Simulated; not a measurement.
Results of a calculation; reference values are marked as such.
Spin polarisation of the 6d4 shell in neutral seaborgium. Start: [Rn] 5f14 6d(up 2, down 2) 7s2; electrons of 6d are moved from spin down to spin up, other shells keep equal spins. Level of theory: scalar-relativistic Kohn-Sham, SCAN, spin-polarised, spherical densities, finite nucleus; meta-GGA in the generalised Kohn-Sham scheme; Fermi nuclear charge, rms radius of each element as measured or else 0.836 A^(1/3) + 0.57 fm (a radial shooting solver on a logarithmic mesh with Libxc functionals).

moment (Bohr magnetons)  E - E(0) (eV)  e(6d up) (eV)  e(6d down) (eV)  7s down minus up (eV)  5f down minus up (eV)
0                                0.000         -3.839           -3.839                 0.000                 0.000
1                               -0.131         -4.083           -3.557                  0.500                  0.114
2                               -0.521         -4.285           -3.255                  1.014                  0.229
3                               -1.155         -4.445           -2.885                  1.434                  0.343

At moment 3 the spin-polarisation energy is -1.155 eV and the 6d exchange splitting 1.560 eV, that is 0.520 eV per Bohr magneton; E = -I m^2/4 would give I = 0.513 eV.

Timing: 4 timed runs behind this needed 0.43 to 0.78 s of wall time each, on one thread (processor not recorded).
